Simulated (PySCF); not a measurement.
C4H13O2Si, charge +1, quintet, at a GFN2-xTB geometry of the parent state (a higher spin typed on purpose: for a closed-shell molecule this is an excited state); CAMB3LYP/STO-3G (PySCF).

Input for PySCF:
```python
from pyscf import gto, scf, dft

mol = gto.Mole()
mol.atom = '''
    C    -1.92925911   -1.25907693   -1.24851295
    O    -0.71176620   -0.69115624   -0.80831918
    Si   -0.25509968    0.32541663    0.33612561
    C    -0.67182486    2.15085049    0.10822801
    C    -0.15494364   -0.39030605    2.08187208
    O     1.50194188    0.37773446   -0.26872542
    C     2.29303448   -0.78210972   -0.55217992
    H    -1.70501146   -1.86462644   -2.12530813
    H    -2.35820402   -1.88700176   -0.46860548
    H    -2.63845515   -0.47748127   -1.51639121
    H    -1.72082946    2.33510923    0.32315598
    H    -0.10582627    2.80072822    0.77014024
    H    -0.49671958    2.48136616   -0.91466738
    H    -1.13694046   -0.43139931    2.54604367
    H     0.47237155    0.20273905    2.74247402
    H     0.23398734   -1.40799559    2.08081981
    H     2.05104430    1.10996727    0.03932282
    H     2.76587305   -1.16432243    0.35197743
    H     1.61742256   -1.52829167   -0.95968288
    H     3.04923673   -0.53339660   -1.29512380
'''
mol.basis = 'sto-3g'
mol.charge = 1
mol.spin = 4
mol.verbose = 4
mol.build()

mf = dft.UKS(mol)
mf.xc = 'camb3lyp'
mf.kernel()
```

What the program printed (banner, timings and long lists left out):

```
PySCF version 2.14.0

[INPUT] verbose = 4
[INPUT] num. atoms = 20
[INPUT] num. electrons = 66
[INPUT] charge = 1
[INPUT] spin (= nelec alpha-beta = 2S) = 4
[INPUT] symmetry False subgroup None
[INPUT] Mole.unit = angstrom
[INPUT] Symbol           X                Y                Z      unit          X                Y                Z       unit  Magmom
[...]
nuclear repulsion = 428.180149387881
number of shells = 36
number of NR pGTOs = 156
number of NR cGTOs = 52
basis = sto-3g
ecp = {}

******** <class 'pyscf.dft.uks.UKS'> ********
method = UKS
initial guess = minao
damping factor = 0
level_shift factor = 0
DIIS = <class 'pyscf.scf.diis.CDIIS'>
diis_start_cycle = 1
diis_space = 8
diis_damp = 0
SCF conv_tol = 1e-09
SCF conv_tol_grad = None
SCF max_cycles = 50
direct_scf = True
direct_scf_tol = 1e-13
number electrons alpha = 35  beta = 31
XC library pyscf.dft.libxc version 7.1.2
    S. Lehtola, C. Steigemann, M. J. T. Oliveira, and M. A. L. Marques,  SoftwareX 7, 1–5 (2018)
XC functionals = camb3lyp
    T. Yanai, D. P. Tew, and N. C. Handy,  Chem. Phys. Lett. 393, 51 (2004)
radial grids:
    Treutler-Ahlrichs [JCP 102, 346 (1995); DOI:10.1063/1.469408] (M4) radial grids

becke partition: Becke, JCP 88, 2547 (1988); DOI:10.1063/1.454033
pruning grids: <function nwchem_prune>
grids dens level: 3
symmetrized grids: False
atomic radii adjust function: <function treutler_atomic_radii_adjust>
small_rho_cutoff = 0
Set gradient conv threshold to 3.16228e-05
tot grids = 231320
init E= -593.316271567551

cycle= 1 E= -591.764897690076  delta_E= 1.55  |g|= 0.398  |ddm|= 4.42

cycle= 2 E= -591.617645908665  delta_E= 0.147  |g|= 0.664  |ddm|= 1.46

cycle= 3 E= -591.886082433577  delta_E= -0.268  |g|= 0.201  |ddm|= 1.27

cycle= 4 E= -591.913241557511  delta_E= -0.0272  |g|= 0.0805  |ddm|= 0.455

cycle= 5 E= -591.919910749427  delta_E= -0.00667  |g|= 0.0304  |ddm|= 0.218

cycle= 6 E= -591.921759093149  delta_E= -0.00185  |g|= 0.0164  |ddm|= 0.106

cycle= 7 E= -591.923319451543  delta_E= -0.00156  |g|= 0.00997  |ddm|= 0.12

cycle= 8 E= -591.924523988936  delta_E= -0.0012  |g|= 0.00725  |ddm|= 0.131

cycle= 9 E= -591.925077843892  delta_E= -0.000554  |g|= 0.00363  |ddm|= 0.0923

cycle= 10 E= -591.925256278425  delta_E= -0.000178  |g|= 0.00308  |ddm|= 0.0444

cycle= 11 E= -591.92535870716  delta_E= -0.000102  |g|= 0.0027  |ddm|= 0.0306

cycle= 12 E= -591.925516445517  delta_E= -0.000158  |g|= 0.00239  |ddm|= 0.0527

cycle= 13 E= -591.925632662309  delta_E= -0.000116  |g|= 0.00225  |ddm|= 0.0456

cycle= 14 E= -591.925757906004  delta_E= -0.000125  |g|= 0.00185  |ddm|= 0.0542

cycle= 15 E= -591.925884498257  delta_E= -0.000127  |g|= 0.00149  |ddm|= 0.069

cycle= 16 E= -591.925973401408  delta_E= -8.89e-05  |g|= 0.000926  |ddm|= 0.0727

cycle= 17 E= -591.926009570206  delta_E= -3.62e-05  |g|= 0.000631  |ddm|= 0.0613

cycle= 18 E= -591.926011353612  delta_E= -1.78e-06  |g|= 0.000406  |ddm|= 0.00521

cycle= 19 E= -591.92601547536  delta_E= -4.12e-06  |g|= 0.000225  |ddm|= 0.0248

cycle= 20 E= -591.926015651337  delta_E= -1.76e-07  |g|= 9.63e-05  |ddm|= 0.00341

cycle= 21 E= -591.926015667094  delta_E= -1.58e-08  |g|= 7.26e-05  |ddm|= 0.00255

cycle= 22 E= -591.9260156835  delta_E= -1.64e-08  |g|= 5.42e-05  |ddm|= 0.000879

cycle= 23 E= -591.926015686126  delta_E= -2.63e-09  |g|= 3.03e-05  |ddm|= 0.000837

cycle= 24 E= -591.926015704744  delta_E= -1.86e-08  |g|= 1.92e-05  |ddm|= 0.000791

cycle= 25 E= -591.926015710861  delta_E= -6.12e-09  |g|= 1.37e-05  |ddm|= 0.000381

cycle= 26 E= -591.926015720577  delta_E= -9.72e-09  |g|= 8.01e-06  |ddm|= 0.000767

cycle= 27 E= -591.926015723943  delta_E= -3.37e-09  |g|= 4.78e-06  |ddm|= 0.000479

cycle= 28 E= -591.926015724796  delta_E= -8.54e-10  |g|= 2.59e-06  |ddm|= 0.000231

Extra cycle  E= -591.92601572483  delta_E= -3.34e-11  |g|= 2.26e-06  |ddm|= 1.33e-05
converged SCF energy = -591.92601572483  <S^2> = 6.0076241  2S+1 = 5.0030487
```
